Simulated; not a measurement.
CH3NOSi, SMILES `N[Si]C=O` (excited triplet) (charge 0, multiplicity 3). This triplet is an excited state, 1.47 eV above the relaxed singlet at the level frozen-core CCSD(T)/cc-pVTZ.

Cartesian coordinates (Å):
```xyz
7

N      1.4199     0.0600     0.0249
Si     0.1731    -0.7999    -0.7539
C     -1.4553    -0.1360    -0.0956
O     -1.3819     0.7569     0.7400
H      1.2451     0.7823     0.7056
H      2.3958    -0.1044    -0.1499
H     -2.3968    -0.5588    -0.4712
```
Charge 0, spin multiplicity 3.

**Question.** Give the natural occupations of the active orbitals, the CASSCF energy and the corrected energy for frozen-core SC-NEVPT2@CASSCF(6e,6o)/cc-pVTZ // PBE0-D3(BJ)/def2-TZVP run with an electronic-structure code.

**Answer.** 
```yaml
natural_occupations: 1.98, 1.94, 1.00, 1.00, 0.06, 0.02
CASSCF energy: -457.9284 Ha
corrected_energy: -458.5189 Ha
```
